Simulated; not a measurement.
The berkelium ion Bk5+, configuration [Rn] 5f6. Calculated with a radial shooting solver on a logarithmic mesh with Libxc functionals: scalar-relativistic Kohn-Sham, BLYP, spin-polarised, spherical densities, finite nucleus; open shells are filled with parallel spins first (spin-orbit coupling, left out, can overturn this in heavy ions); Fermi nuclear charge, rms radius 5.82 fm (estimated from 0.836 A^(1/3) + 0.57 fm).

Normalised radial functions P(r) = r R(r), r in bohr:

r,6s down,5f up
0.001069,0.0869,0.0000
0.001425,0.1018,0.0000
0.001901,0.1173,0.0000
0.002556,0.1322,0.0000
0.003409,0.1435,0.0000
0.004547,0.1479,0.0000
0.006113,0.1399,0.0000
0.008153,0.1137,0.0001
0.01087,0.0637,0.0003
0.01462,-0.0141,0.0008
0.0195,-0.1067,0.0021
0.02601,-0.1896,0.0056
0.03497,-0.2168,0.0145
0.04664,-0.1373,0.0347
0.0622,0.0523,0.0774
0.08363,0.2603,0.1603
0.1115,0.2809,0.2881
0.1488,0.0065,0.4422
0.2,-0.3634,0.5492
0.2668,-0.3414,0.4806
0.3558,0.1799,0.1576
0.4746,0.6036,-0.3571
0.6381,0.2540,-0.8513
0.851,-0.5883,-1.0546
1.135,-1.0703,-0.9330
1.526,-0.8702,-0.6176
2.035,-0.4085,-0.3101
2.715,-0.1090,-0.1108
3.65,-0.0137,-0.0240
4.868,-0.0007,-0.0028

6s down: eigenvalue -111.22 eV, 5 radial nodes at r = 0.0139, 0.0581, 0.149, 0.327, 0.699 bohr, <r> = 1.28 bohr, 90 % of the charge inside 1.81 bohr. 5f up: eigenvalue -65.958 eV, 1 radial node at r = 0.391 bohr, <r> = 1.07 bohr, 90 % of the charge inside 1.64 bohr.

The calculation behind this took 0.36 s (wall time) on one thread (processor not recorded).
